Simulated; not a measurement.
Ligand exchange: C2H7GeN + CH4O → C2H6GeO + CH5N

Species: C2H7GeN `C[CH2][Ge][NH2]`, singlet; CH4O `CO`, singlet; C2H6GeO `C[CH2][Ge][OH]`, singlet; CH5N (methylamine) `CN`, singlet. The partners trade NH2 for OH: Ge–NH2 and C–OH bonds give way to Ge–OH and C–NH2.

Shapes, held fixed at every level: PBE0-D4/def2-TZVP. Flexible molecules stand in one conformer, not always the lowest. Programs: an electronic-structure code. The zero-point and thermal change to 298 K, harmonic and unscaled (PBE0-D4/def2-TZVP), is -0.1 kJ/mol.

```
              level                    kind  ΔH(298 K) (kJ/mol)  less CCSD(T)/def2-TZVPP core time (sum over the molecules)
  PBE-D4/def2-TZVPP                     GGA               -28.9                     -3.1                               19 s
BHLYP-D4/def2-TZVPP           global hybrid               -25.9                     -0.1                               21 s
 wB97M-V/def2-TZVPP  range-separated hybrid               -29.2                     -3.4                               76 s
   CCSD(T)/def2-SVP   coupled cluster or CI               -25.0                     +0.8                               36 s
      CCSD/def2-SVP   coupled cluster or CI               -25.3                     +0.5                                  –
    CCSD/def2-TZVPP   coupled cluster or CI               -25.6                     +0.2                                  –
 CCSD(T)/def2-TZVPP   coupled cluster or CI               -25.8                      0.0                             10 min
```

The highest level, CCSD(T)/def2-TZVPP, gives ΔH(298 K) = -25.8 kJ/mol; the levels span -29.2 to -25.0. The column of differences is taken from that level and isn't an error. No measured value is set beside it here. Relativity is left out for Ge. Outer-core shells of Ge are correlated in most correlated rows, in sets that cover them unevenly. Core time is wall time times threads, on shared x86 and Arm servers, and rough.

Wall time of the runs with 6 to 11 atoms in the input: PBE-D4/def2-TZVPP single point (4 runs), 1.1 to 1.5 s each; BHLYP-D4/def2-TZVPP single point (4 runs), 1.2 to 1.6 s each; CCSD(T)/def2-SVP single point (4 runs), 0.55 to 3.7 s each; wB97M-V/def2-TZVPP single point (4 runs), 4.1 to 5.5 s each; CCSD(T)/def2-TZVPP single point (4 runs), 6.5 to 39 s each; PBE0-D4/def2-TZVP vibrational analysis (4 runs), 25 to 84 s each. They ran on 2 to 4 threads of Intel Xeon 6975P-C (where recorded). Each time covers all that its run computed. Some hosts were shared, and the program was a development build.
